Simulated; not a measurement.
Start from `C[SiH](O)CF` and change one atom or group to get `O[SiH](O)CF`.

PBE0-D4/def2-TZVP geometries, multiplicity 1. Each molecule was computed in one conformer, which needn't be the lowest.

```
                                        property  `C[SiH](O)CF`
size of the dipole moment (B3LYP/def2-TZVPP) / D           0.85
         HOMO–LUMO gap (ωB97M-V/def2-TZVPP) / eV          12.50
               HOMO energy (PBE/def2-TZVPP) / eV          -6.63
           LUMO energy (ωB97M-V/def2-TZVPP) / eV           2.05
           HOMO–LUMO gap (B3LYP/def2-TZVPP) / eV           8.07
             LUMO energy (B3LYP/def2-TZVPP) / eV           0.14
```

Give the same properties after the change, and the shifts. (An estimate is asked.)

The calculation gave: 
| property | `O[SiH](O)CF` | shift |
| --- | --- | --- |
| size of the dipole moment (B3LYP/def2-TZVPP) / D | 1.61 | 0.76 |
| HOMO–LUMO gap (ωB97M-V/def2-TZVPP) / eV | 12.62 | 0.12 |
| HOMO energy (PBE/def2-TZVPP) / eV | -6.71 | -0.08 |
| LUMO energy (ωB97M-V/def2-TZVPP) / eV | 2.07 | 0.02 |
| HOMO–LUMO gap (B3LYP/def2-TZVPP) / eV | 8.11 | 0.04 |
| LUMO energy (B3LYP/def2-TZVPP) / eV | 0.07 | -0.07 |

Dipoles are sizes alone; their direction can turn.

B3LYP here is the variant with VWN-RPA as its local correlation; programs differ in this.

Positive LUMOs are unbound, so they and the gaps depend on the basis.

Wall-clock times of runs on species here (10 to 12 atoms): PBE0-D4/def2-TZVPP single point (2 runs), 2.4 to 3.4 s each; B97M-V/def2-TZVPP single point, 8.5 s; PBE0-D4/def2-TZVP relaxation (2 runs), 34 to 62 s each; PBE0-D4/def2-TZVP vibrational analysis, 2.9 min. They ran on 4 threads of Arm Neoverse V1 or Intel Xeon Platinum 8259CL. The hosts were shared, so the times are rough. The program was a development build.
